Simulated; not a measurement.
Cn, configuration [Rn] 5f14 6d10 7s2 (a chosen configuration; the ground configuration is not known).

Method: non-relativistic Kohn-Sham, exchange-only PBE, spin-polarised, spherical densities, point nucleus; relativity is left out, which matters for an element this heavy; computed with a radial shooting solver on a logarithmic mesh with Libxc functionals.

Energy parts (eV):
part                   energy
total             -1113915.46
kinetic            1113915.46
electron-nucleus  -2640702.74
Hartree             429010.82
exchange            -16139.00

Orbitals (lengths in bohr, moments of r in powers of bohr):
\begin{tabular}{lrrr}
orbital & occ. & eigenvalue (eV) & <1/r> \\ \hline
1s & 2 & -151138.0 & 111.4 \\
2s & 2 & -27285.04 & 26.64 \\
2p & 6 & -26568.69 & 26.70 \\
3s & 2 & -7347.831 & 10.68 \\
3p & 6 & -6981.810 & 10.65 \\
3d & 10 & -6297.366 & 10.63 \\
4s & 2 & -2068.604 & 5.026 \\
4p & 6 & -1888.053 & 4.961 \\
4d & 10 & -1548.454 & 4.839 \\
4f & 14 & -1069.614 & 4.663 \\
5s & 2 & -502.0206 & 2.483 \\
5p & 6 & -422.9106 & 2.402 \\
5d & 10 & -279.0067 & 2.228 \\
5f & 14 & -94.7084 & 1.896 \\
6s & 2 & -77.5519 & 1.122 \\
6p & 6 & -51.4909 & 1.026 \\
6d & 10 & -11.3017 & 0.7744 \\
7s & 2 & -4.2234 & 0.3573 \\
\end{tabular}

The highest occupied level is 7s at -4.223 eV. Virial ratio -V/T = 2.00000. The density falls to 0.001 e/bohr^3 at r = 4.80 bohr. The electron density at the nucleus is 1.021e+06 e/bohr^3.

Timing: the run behind this took 0.34 s of wall time on one thread (processor not recorded).
